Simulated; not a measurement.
Consider the substitution at a C–O bond: `FCOC(F)CF` + `N#CO` → `N#COCF` + `OC(F)CF`.

Calculated with an electronic-structure code (gas phase, PBE0-D4/def2-TZVP geometries, no zero-point term in ΔE). CBS: MP2 limit from def2 TZ/QZ plus the TZ coupled-cluster correction, frozen cores. This one scheme is used for every species. Functionals use def2-TZVPP. B3LYP here is the variant with VWN-RPA as its local correlation; programs differ in this. Each species was taken in one conformer, which may not be the lowest.

Problem. Is it downhill or uphill in electronic energy at CCSD(T)/CBS, and by how much? (Best estimate.)

Solution. The program gave: Uphill: ΔE = +9.7 kJ/mol.

Problem. What do these levels give: B3LYP-D4, B2PLYP, MP2/def2-TZVPP, CCSD/def2-TZVPP, CCSD(T)/def2-TZVPP, MP2/def2-QZVPP? (An estimate is asked.)

Solution. Computed: B3LYP-D4 8.4, B2PLYP 7.7, MP2/def2-TZVPP 8.5, CCSD/def2-TZVPP 9.9, CCSD(T)/def2-TZVPP 9.2, MP2/def2-QZVPP 8.7 kJ/mol.

Largest T1 diagnostic among the species: 0.014.

Wall-clock times of runs on species here (4 to 12 atoms): PBE0-D4/def2-TZVPP single point (4 runs), 1.8 to 2.9 s each; PBE0-D4/def2-TZVP vibrational analysis (3 runs), 22 s to 3 min each. They ran on 2 to 4 threads of AMD EPYC 7R13 or Arm Neoverse V2. The hosts were shared with other jobs. The program was a development build.
